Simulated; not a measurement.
Lv, 116 electrons, occupied as [Rn] 5f14 6d10 7s2 7p4 (a chosen configuration; the ground configuration is not known).

All-electron calculation, Dirac Kohn-Sham, LDA (Slater exchange, Perdew-Wang correlation), spin-unpolarised, spherical densities, finite nucleus; open shells fill j = l - 1/2 first; Fermi nuclear charge, rms radius 6.12 fm (estimated from 0.836 A^(1/3) + 0.57 fm). Program: a radial shooting solver on a logarithmic mesh with Libxc functionals.

Energy parts (eV):
part                       energy
total                 -1420812.75
kinetic                2117778.67
electron-nucleus      -4017953.77
Hartree                 499261.04
exchange-correlation    -19898.69

Orbitals (lengths in bohr, moments of r in powers of bohr; <r^-3> diverges for s and p1/2):
| orbital | occ. | eigenvalue (eV) | <r> | <r^2> | <r^-3> |
|---|---|---|---|---|---|
| 1s1/2 | 2 | -210828.3 | 0.009161 | 0.0001240 | - |
| 2s1/2 | 2 | -43618.12 | 0.03751 | 0.001746 | - |
| 2p1/2 | 2 | -42702.58 | 0.02865 | 0.001096 | - |
| 2p3/2 | 4 | -29399.49 | 0.04281 | 0.002242 | 85070 |
| 3s1/2 | 2 | -11791.16 | 0.1001 | 0.01166 | - |
| 3p1/2 | 2 | -11301.95 | 0.09195 | 0.01006 | - |
| 3p3/2 | 4 | -8065.273 | 0.1172 | 0.01604 | 23540 |
| 3d3/2 | 4 | -7256.632 | 0.09965 | 0.01168 | 4279 |
| 3d5/2 | 6 | -6730.276 | 0.1063 | 0.01317 | 2750 |
| 4s1/2 | 2 | -3433.538 | 0.2149 | 0.05242 | - |
| 4p1/2 | 2 | -3184.541 | 0.2097 | 0.05038 | - |
| 4p3/2 | 4 | -2251.065 | 0.2554 | 0.07420 | 7015 |
| 4d3/2 | 4 | -1854.629 | 0.2463 | 0.06992 | 1257 |
| 4d5/2 | 6 | -1710.227 | 0.2581 | 0.07653 | 776.4 |
| 4f5/2 | 6 | -1191.106 | 0.2369 | 0.06466 | 213.8 |
| 4f7/2 | 8 | -1148.104 | 0.2423 | 0.06752 | 192.1 |
| 5s1/2 | 2 | -928.1423 | 0.4223 | 0.1998 | - |
| 5p1/2 | 2 | -813.0835 | 0.4268 | 0.2051 | - |
| 5p3/2 | 4 | -537.5427 | 0.5147 | 0.2975 | 2065 |
| 5d3/2 | 4 | -367.7621 | 0.5397 | 0.3299 | 338.7 |
| 5d5/2 | 6 | -329.8602 | 0.5648 | 0.3611 | 204.5 |
| 6s1/2 | 2 | -187.5316 | 0.8445 | 0.7938 | - |
| 6p1/2 | 2 | -143.4738 | 0.8899 | 0.8847 | - |
| 5f5/2 | 6 | -127.0895 | 0.6348 | 0.4657 | 43.86 |
| 5f7/2 | 8 | -118.5440 | 0.6497 | 0.4878 | 38.75 |
| 6p3/2 | 4 | -80.4951 | 1.108 | 1.372 | 444.9 |
| 6d3/2 | 4 | -28.1666 | 1.363 | 2.116 | 51.82 |
| 6d5/2 | 6 | -22.5796 | 1.459 | 2.433 | 29.38 |
| 7s1/2 | 2 | -20.2850 | 1.984 | 4.418 | - |
| 7p1/2 | 2 | -9.9603 | 2.370 | 6.401 | - |
| 7p3/2 | 2 | -3.8074 | 3.430 | 13.60 | 34.04 |

The highest occupied level is 7p3/2 at -3.807 eV. The density falls to 0.001 e/bohr^3 at r = 4.84 bohr. Summed over all electrons, <r^2> = 95.34 bohr^2, which gives a Langevin (diamagnetic) susceptibility term of -75.5 x 10^-6 cm^3/mol.

Run time: the run behind this took 0.25 s (wall time) on one thread (processor not recorded).
